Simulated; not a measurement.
Reaction (redistribution): `C[Se][SiH2][Se]C` + `[AlH2][BH]Cl` → `C[Se][BH][AlH2]` + `C[Se][SiH2]Cl`

Program: an electronic-structure code. Geometries: PBE0-D4/def2-TZVP. ΔE: electronic, gas phase. CCSD(T)/CBS adds triple-zeta CCSD(T) − MP2 to the extrapolated MP2 energy (def2 sets, frozen cores). DFT in def2-TZVPP. For Se outer-core shells are correlated without core-valence functions, which leaves a few kJ/mol of doubt a bond. Scalar relativity is left out up to krypton. One conformer a species, not always the lowest.

`C[Se][SiH2][Se]C`:

```xyz
13

C     0.230    1.780   -1.913
Se    0.412    1.643    0.033
Si   -1.230    0.110    0.379
Se   -0.775   -1.078    2.246
C     0.913   -1.859    1.638
H    -0.679    2.318   -2.173
H     1.097    2.337   -2.264
H     0.228    0.787   -2.359
H    -2.567    0.712    0.617
H    -1.282   -0.739   -0.845
H     1.359   -2.341    2.507
H     0.725   -2.597    0.862
H     1.571   -1.073    1.272
```

`[AlH2][BH]Cl`:

Z-matrix (Å, degrees):
```
Al
B 1 2.129
H 1 1.591 2 120.5
H 1 1.591 2 120.6 3 -178.0
Cl 2 1.756 1 117.3 3 88.7
H 2 1.197 1 129.0 3 -91.3
```

`C[Se][BH][AlH2]`:

Z-matrix (Å, degrees):
```
C
Se 1 1.955
H 1 1.089 2 107.9
H 1 1.089 2 109.7 3 118.9
H 1 1.089 2 109.7 3 -118.9
B 2 1.889 1 103.5 3 179.4
Al 6 2.108 2 123.6 1 0.0
H 6 1.199 2 110.6 1 180.0
H 7 1.594 6 121.3 2 -88.6
H 7 1.594 6 121.3 2 89.3
```

`C[Se][SiH2]Cl`:

Z-matrix (Å, degrees):
```
C
Se 1 1.958
H 1 1.088 2 106.2
H 1 1.088 2 110.2 3 -118.8
H 1 1.088 2 109.9 3 118.7
Si 2 2.249 1 96.6 3 179.4
Cl 6 2.061 2 112.4 1 64.2
H 6 1.480 2 107.0 1 -176.4
H 6 1.482 2 111.0 1 -53.9
```

Problem. Is it downhill or uphill in electronic energy at CCSD(T)/CBS, and by how much? (Best estimate.)

Solution. The program gave: Downhill: ΔE = -50.0 kJ/mol.

Problem. What do these levels give: PBE-D4, ωB97X-V, PBE0, MP2/def2-TZVPP, CCSD/def2-TZVPP, CCSD/CBS(def2)? (Best estimate.)

Solution. The calculation gave: PBE-D4 -50.6, ωB97X-V -47.2, PBE0 -49.6, MP2/def2-TZVPP -51.1, CCSD/def2-TZVPP -49.3, CCSD/CBS(def2) -48.4 kJ/mol.

Largest T1 diagnostic among the species: 0.014.

In def2-TZVPP, CCSD(T) changes the Hartree–Fock value by −9.2 kJ/mol (the triples alone add −1.6 kJ/mol) and MP2 changes it by −9.5 kJ/mol.

Wall times of runs on species here (6 to 13 atoms): PBE-D4/def2-TZVPP single point (4 runs), 1.7 to 3.1 s each on 2 to 4 threads, plus one NVIDIA H100 GPU for one of the runs; wB97X-V/def2-TZVPP single point (4 runs), 4.7 to 6.5 s each on 2 to 4 threads, plus one NVIDIA H100 GPU for one of the runs; CCSD(T)/def2-TZVPP single point (4 runs), 8 to 82 s each on 2 to 4 threads, plus one NVIDIA H100 GPU for one of the runs; PBE0-D4/def2-TZVP vibrational analysis (2 runs), 46 to 97 s each on 2 to 4 threads. They ran on various AMD EPYC, Arm Neoverse and Intel Xeon processors (where recorded). Some hosts and some GPUs were shared, and the program was a development build.
